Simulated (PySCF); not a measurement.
C4H4BN, SMILES C#CB1C=NC1.

Geometry optimised at B3LYP-D3(BJ)/def2-SVP. The structure was generated by enumeration, and PubChem lists no compound with its InChIKey, so it may never have been made.

These are r2SCAN/def2-TZVP in PySCF values and carry that method's errors.

Computed frontier levels, gap, dipole moment and polarisability:
```
Item                                                                                                            Value
---------------------------------------------------------------------------------------------  ----------------------
highest occupied level                                                                                       -6.26 eV
lowest empty level                                                                                           -2.88 eV
orbital gap                                                                                                   3.38 eV
dipole moment                                                                                               0.318 e·Å
quadrupole, principal values (traceless, Buckingham form, about the centre of nuclear charge)   -6.89, 0.97, 5.91 D·Å
mean static polarisability                                                                       65.2 bohr³ (9.67 Å³)
polarisability, principal values                                                               42.9, 58.0, 94.8 bohr³
```
